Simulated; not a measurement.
Other settings, tried on BeMe(NMe2) (C3H9BeN).

```yaml
crystal:
  periodic: [false, false, false]
  atoms:
    - {symbol: Be, position_ang: [0.008262, -0.009760, 0.960579]}
    - {symbol: C, position_ang: [0.000092, -0.020970, 2.643913]}
    - {symbol: H, position_ang: [0.971047, -0.331744, 3.087181]}
    - {symbol: H, position_ang: [-0.772027, -0.711297, 3.051272]}
    - {symbol: H, position_ang: [-0.236496, 0.981612, 3.065245]}
    - {symbol: N, position_ang: [0.005050, 0.003190, -0.558418]}
    - {symbol: C, position_ang: [-0.358869, -1.143942, -1.368112]}
    - {symbol: C, position_ang: [0.365604, 1.163379, -1.350781]}
    - {symbol: H, position_ang: [-1.234303, -0.930929, -2.030085]}
    - {symbol: H, position_ang: [-0.630220, -2.013007, -0.732688]}
    - {symbol: H, position_ang: [0.476476, -1.469563, -2.036006]}
    - {symbol: H, position_ang: [0.637069, 2.022826, -0.702448]}
    - {symbol: H, position_ang: [1.239958, 0.962143, -2.017819]}
    - {symbol: H, position_ang: [-0.471643, 1.498081, -2.011824]}
basis:
  gaussian: {orbitals: "6-31G*"}
hamiltonian: {xc: {name: PBE0}, dispersion: d4}
scf: {omitted_lower_state_checks: [starts]}
output: {forces: true}
```

```sh
$ dft run in.yaml --threads 2 --pin off --events-out ev --progress --plain --max-ram 4352MiB
```

Output, abridged:

```
Functional definition: PBE0
997 factors; integrals over basis functions are off by at most 7.2e-4 eV
mean field evaluation 1: about -5133.9878 eV, gradient 6.3e1 eV
mean field evaluation 2: about -5126.6180 eV, gradient 8.3e1 eV
mean field evaluation 4: about -5142.8815 eV, gradient 3.0e0 eV
mean field evaluation 8: about -5143.2586 eV, gradient 2.0e-1 eV
mean field evaluation 16: about -5143.2588 eV, gradient 1.1e-5 eV
mean field -5143.25875288 eV, -189.0112729424 hartree, gradient 1.1e-5 eV, S^2 0.000000; 0 other end points of the search recorded, 0 dependent functions left out
reference -5143.25877334 eV, -189.0112736941 hartree; 19, 19 occupied and 74, 74 virtual orbitals, 997 factors
Total energy: -5143.44399718 eV, -189.0180805448 hartree
Atom 0 at     0.008262    -0.009760     0.960579 Å, force     0.009170     0.000417    -0.403357 eV/Å
Atom 1 at     0.000092    -0.020970     2.643913 Å, force    -0.030013     0.004319     0.635206 eV/Å
Atom 2 at     0.971047    -0.331744     3.087181 Å, force    -0.404555     0.129594    -0.197688 eV/Å
Atom 3 at    -0.772027    -0.711297     3.051272 Å, force     0.322092     0.277153    -0.175996 eV/Å
Atom 4 at    -0.236496     0.981612     3.065245 Å, force     0.104927    -0.409255    -0.181820 eV/Å
Atom 5 at     0.005050     0.003190    -0.558418 Å, force    -0.004530     0.001099     0.019359 eV/Å
Atom 6 at    -0.358869    -1.143942    -1.368112 Å, force    -0.043755    -0.139458    -0.202009 eV/Å
Atom 7 at     0.365604     1.163379    -1.350781 Å, force     0.044928     0.142717    -0.200213 eV/Å
Atom 8 at    -1.234303    -0.930929    -2.030085 Å, force     0.359994    -0.058465     0.293010 eV/Å
Atom 9 at    -0.630220    -2.013007    -0.732688 Å, force     0.121306     0.387415    -0.230920 eV/Å
Atom 10 at     0.476476    -1.469563    -2.036006 Å, force    -0.326776     0.157052     0.294548 eV/Å
Atom 11 at     0.637069     2.022826    -0.702448 Å, force    -0.121152    -0.384496    -0.236543 eV/Å
Atom 12 at     1.239958     0.962143    -2.017819 Å, force    -0.359225     0.053835     0.293993 eV/Å
Atom 13 at    -0.471643     1.498081    -2.011824 Å, force     0.327590    -0.161927     0.292430 eV/Å
Dipole moment:    -0.002929     0.002007    -0.131457 e Å
Checks for a lower state left out: starts
```

It took 3.8 s on 2 threads of Arm Neoverse N1 on a shared host.

The 6-31G sets use Cartesian d functions.
